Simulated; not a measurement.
Program: an electronic-structure code. Geometries: PBE0-D4/def2-TZVP. ΔE: electronic, gas phase. CBS: MP2 limit from def2 TZ/QZ plus the TZ coupled-cluster correction, frozen cores. DFT in def2-TZVPP. For Ge outer-core shells are correlated without core-valence functions, which leaves a few kJ/mol of doubt a bond. Scalar relativity is left out up to krypton. Each species was taken in one conformer, which may not be the lowest.

`ClB(Cl)B(Cl)Cl` + `F[C](F)(F)[GeH3]` → `FC(F)(F)B(Cl)Cl` + `Cl[B](Cl)[GeH3]`  (redistribution)

`ClB(Cl)B(Cl)Cl`:

```xyz
6

Cl   -1.734    1.370   -0.572
B    -0.606    0.446    0.379
Cl   -0.735    0.447    2.115
B     0.606   -0.446   -0.379
Cl    0.317   -2.101   -0.834
Cl    2.152    0.284   -0.709
```

`F[C](F)(F)[GeH3]`:

Z-matrix (Å, degrees):
```
C
F 1 1.343
F 1 1.343 2 107.0
F 1 1.343 2 106.9 3 -114.3
Ge 1 2.008 2 111.9 3 122.8
H 5 1.530 1 107.2 2 59.8
H 5 1.530 1 107.2 2 179.9
H 5 1.530 1 107.2 2 -60.2
```

`FC(F)(F)B(Cl)Cl`:

Z-matrix (Å, degrees):
```
C
F 1 1.342
F 1 1.336 2 107.3
F 1 1.344 2 107.5 3 115.1
B 1 1.617 2 110.7 3 -124.5
Cl 5 1.724 1 117.7 2 -56.9
Cl 5 1.722 1 120.0 2 123.4
```

`Cl[B](Cl)[GeH3]`:

Z-matrix (Å, degrees):
```
Ge
B 1 2.068
H 1 1.538 2 109.4
H 1 1.538 2 109.3 3 117.9
H 1 1.535 2 111.8 3 -121.1
Cl 2 1.743 1 119.8 3 -58.6
Cl 2 1.741 1 121.7 3 121.4
```

Q: Is it downhill or uphill in electronic energy at CCSD(T)/CBS, and by how much? (Estimate.)

A: Computed: Downhill: ΔE = -4.3 kcal/mol.

Q: What do these levels give: LDA (SPW92), PBE-D4, r2SCAN-D4, PBE0-D4, r2SCAN0-D4, BHLYP-D4, CAM-B3LYP-D4, PBE-QIDH, revPBE, BHLYP, RPA@PBE/def2-TZVPP, SCS-MP2/def2-QZVPP? (An estimate is asked.)

A: the program gave: LDA (SPW92) -5.5, PBE-D4 -3.7, r2SCAN-D4 -4.3, PBE0-D4 -4.2, r2SCAN0-D4 -4.6, BHLYP-D4 -3.7, CAM-B3LYP-D4 -3.6, PBE-QIDH -4.6, revPBE -3.1, BHLYP -3.7, RPA@PBE/def2-TZVPP -4.1, SCS-MP2/def2-QZVPP -3.7 kcal/mol.

Largest T1 diagnostic among the species: 0.013.

Leaving LDA and LC-ωPBE aside and taking each functional with its dispersion term where it has one, the values, not all of them listed here, spread over 2.0 kcal/mol, from r2SCAN0-D4 to BLYP-D4. LDA lies −1.7 kcal/mol from PBE without D4. In def2-TZVPP, CCSD(T) changes the Hartree–Fock value by −0.9 kcal/mol (the triples alone add +0.0 kcal/mol) and MP2 changes it by −0.9 kcal/mol. From BLYP to BHLYP (50 % exact exchange), in def2-TZVPP and without D4, ΔE moves by −1.1 kcal/mol.

Wall times of runs on species here (6 to 8 atoms): BLYP-D4/def2-TZVPP single point (4 runs), 1.4 to 2.4 s each on 2 to 4 threads; LC-wPBE/def2-TZVPP single point (3 runs), 1.7 to 3.1 s each on 4 threads; CAM-B3LYP-D4/def2-TZVPP single point (4 runs), 2.4 to 5.5 s each on 2 to 4 threads; r2SCAN-D4/def2-TZVPP single point (4 runs), 3.3 to 6 s each on 2 to 4 threads; PBE0-D4/def2-TZVP relaxation (4 runs), 15 s to 1.8 min each on 2 to 4 threads; CCSD(T)/def2-TZVPP single point (4 runs), 44 s to 4.4 min each on 2 to 4 threads. They ran on Arm Neoverse V1 or Arm Neoverse V2 (where recorded). Some hosts were shared, and the program was a development build.
